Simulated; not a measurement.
Polarisabilities and homonuclear dispersion coefficients (atomic units). Method: scalar-relativistic Kohn-Sham, PBE, spin-polarised, spherical densities, finite nucleus; open shells are filled with parallel spins first (spin-orbit coupling, left out, can overturn this in heavy ions); Fermi nuclear charge, rms radius of each element as measured or else 0.836 A^(1/3) + 0.57 fm; computed with a radial shooting solver on a logarithmic mesh with Libxc functionals. Response by self-consistent Sternheimer equations with the Hartree and adiabatic LDA kernel, the relativistic mass of each level held fixed and spin-orbit coupling left out. For heavy and open-shell atoms this level of theory can miss by tens of per cent. "Uncoupled" leaves out the induced potential. Quadrupole and octupole values are given only where no p, d or f shell is open.

Sb: configuration [Kr] 4d10 5s2 5p3; alpha1 (bohr^3) 47.91; alpha1, uncoupled 72.77; C6 525.0; recommended alpha1 43 +/- 2
Bk: configuration [Rn] 5f9 7s2; alpha1 (bohr^3) 133.0; alpha1, uncoupled 251.3; C6 1988; recommended alpha1 125 +/- 25
Hs2+: configuration [Rn] 5f14 6d5 7s1; alpha1 (bohr^3) 17.74; alpha1, uncoupled 30.40; C6 155.6
Pm2+: configuration [Xe] 4f5; alpha1 (bohr^3) 11.68; alpha1, uncoupled 27.21; C6 62.27
Tl+: configuration [Hg]; alpha1 (bohr^3) 19.80; alpha1, uncoupled 39.28; alpha2 (bohr^5) 94.28; alpha3 (bohr^7) 1009; C6 159.3; C8 4127

Recommended values: Schwerdtfeger and Nagle, table of static dipole polarisabilities (2023 update), measured or computed.

Timing: 5 timed runs behind this took 1.8 to 3.8 s of wall time each (median 2.9 s), on one thread (processor not recorded).
